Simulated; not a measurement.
Species: the berkelium ion Bk4+. Configuration: [Rn] 5f7 (the NIST ground configuration). Method: scalar-relativistic Kohn-Sham, LDA (Slater exchange, Perdew-Wang correlation), spin-polarised, spherical densities, point nucleus; open shells are filled with parallel spins first (spin-orbit coupling, left out, can overturn this in heavy ions); computed with a radial shooting solver on a logarithmic mesh with Libxc functionals.

Unscreened Slater integrals over Kohn-Sham orbitals (cm^-1). They are taken over the spin-up orbitals. Empty in this configuration: 6d.

integral,value
"F0(5f,5f)",180180
"F2(5f,5f)",90509
"F4(5f,5f)",59381
"F6(5f,5f)",43692
"F0(5f,6p)",142600
"F2(5f,6p)",63311
"G2(5f,6p)",39933
"G4(5f,6p)",29999
"F0(5f,6s)",162900
"G3(5f,6s)",50669
"F0(5f,5d)",207070
"F2(5f,5d)",100110
"F4(5f,5d)",65056
"G1(5f,5d)",120230
"G3(5f,5d)",74550
"G5(5f,5d)",53310
"F0(5f,6d)",111690
"F2(5f,6d)",38787
"F4(5f,6d)",20917
"G1(5f,6d)",19710
"G3(5f,6d)",15864
"G5(5f,6d)",12288
"F0(6p,6p)",125960
"F2(6p,6p)",69279
"F0(6p,6s)",136880
"G1(6p,6s)",85045
"F0(6p,5d)",152960
"F2(6p,5d)",51836
"G1(6p,5d)",14965
"G3(6p,5d)",14468
"F0(6p,6d)",104350
"F2(6p,6d)",52090
"G1(6p,6d)",57961
"G3(6p,6d)",36807
"F0(6s,6s)",152990
"F0(6s,5d)",179470
"G2(6s,5d)",31283
"F0(6s,6d)",109260
"G2(6s,6d)",29331
"F0(5d,5d)",250780
"F2(5d,5d)",132740
"F4(5d,5d)",90600
"F0(5d,6d)",116460
"F2(5d,6d)",28105
"F4(5d,6d)",12386
"G0(5d,6d)",5119.1
"G2(5d,6d)",6696.1
"G4(5d,6d)",5777.3
"F0(6d,6d)",92358
"F2(6d,6d)",50442
"F4(6d,6d)",34249

Derived for the open shells (J is the average intra-shell exchange parameter used in DFT+U). 5f: F4/F2 = 0.656, F6/F2 = 0.483, J = (286 F2 + 195 F4 + 250 F6)/6435 = 7519 cm^-1.

Time and hardware: the run behind this needed 0.5 s of wall time on one thread (processor not recorded).
